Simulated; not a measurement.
The same path of C$_{3}$H$_{12}$NPSi (18 atoms, charge 0, multiplicity 1) was run 3 times with different band settings. Lost on the way: Si4–H14. Made: N5–H14.

Method: UKS PBE/STO-3G.

Relaxed end points:

```xyz
18
Properties=species:S:1:pos:R:3
C 0.759 -0.604 1.659
C 0.689 0.081 0.258
C 1.773 -0.511 -0.697
Si -1.041 -0.068 -0.539
N -0.859 0.551 -2.229
P -2.668 0.916 0.665
H 0.022 -0.169 2.361
H 0.557 -1.690 1.579
H 1.766 -0.482 2.104
H 0.918 1.159 0.402
H 1.697 -0.054 -1.702
H 1.643 -1.604 -0.809
H 2.791 -0.328 -0.300
H -1.382 -1.480 -0.683
H -0.774 1.612 -2.171
H -1.810 0.444 -2.699
H -1.836 2.017 1.011
H -2.282 0.221 1.843
```

```xyz
18
Properties=species:S:1:pos:R:3
C 0.933 -0.461 1.743
C 0.617 -0.114 0.253
C 1.697 -0.788 -0.656
Si -1.201 -0.716 -0.220
N -1.122 0.428 -1.910
P -2.221 1.192 0.575
H 0.231 0.049 2.431
H 0.847 -1.551 1.921
H 1.961 -0.158 2.026
H 0.744 0.987 0.144
H 1.553 -0.539 -1.727
H 1.653 -1.891 -0.567
H 2.723 -0.471 -0.381
H -0.166 0.687 -2.289
H -1.586 1.320 -1.509
H -1.693 0.104 -2.741
H -1.610 1.314 1.845
H -3.399 0.621 1.114
```

Common settings: climbing image yes; spring 5.0 eV/Å²; optimiser quadratic models (default); start path through a guess of the saddle point; end points relaxed.

| run | movable images | force threshold | iteration limit |
| --- | --- | --- | --- |
| 1 | 9 | 0.05 eV/Å | 14 |
| 2 | 9 | 0.2 eV/Å | 11 |
| 3 | 1 | 0.05 eV/Å | 60 |

What does each run give, and how far can it be trusted?

Run 1: not converged after 14 iterations, highest image 3.171 eV above the first end. The band didn't meet its force threshold, so its energies are provisional: the largest band force was still 0.19 eV/Å, and over the last iterations the top moved between 3.17 and 3.19 eV.
Run 2: not converged after 11 iterations, highest image 3.027 eV above the first end. The band didn't meet its force threshold, so its energies are provisional: the largest band force was still 0.87 eV/Å, and over the last iterations the top moved between 3.03 and 3.19 eV.
Run 3: converged after 34 iterations, highest image 3.136 eV above the first end. Neighbouring images differ by up to 3.1 eV, so the band resolves the path poorly. The order of the stationary point at the top wasn't checked. So few images can step over the top or miss a turn of the path.
The orbitals stay closed-shell, which can raise the energy where a bond breaks towards radicals; this wasn't checked here. Limits of this set-up: minimal basis.

Time and hardware: 5 timed runs behind this (inputs of 18 atoms; 2 unconverged or failed) lasted 64 s to 13 min of wall time each (median 5.4 min), on one thread of Arm Neoverse V2. Among them: PBE/STO-3G relaxation (2 runs), 64 s to 5.4 min each; PBE/STO-3G path search, 3.7 min. Launch command: `dft run input.yaml --threads 1 --pin off --max-ram 2048MiB --backend cpu --events-out ev --progress --plain --runs-dir out`. The times give a sense of scale, and aren't a controlled comparison. The hosts were shared with other jobs. The program was a development build.
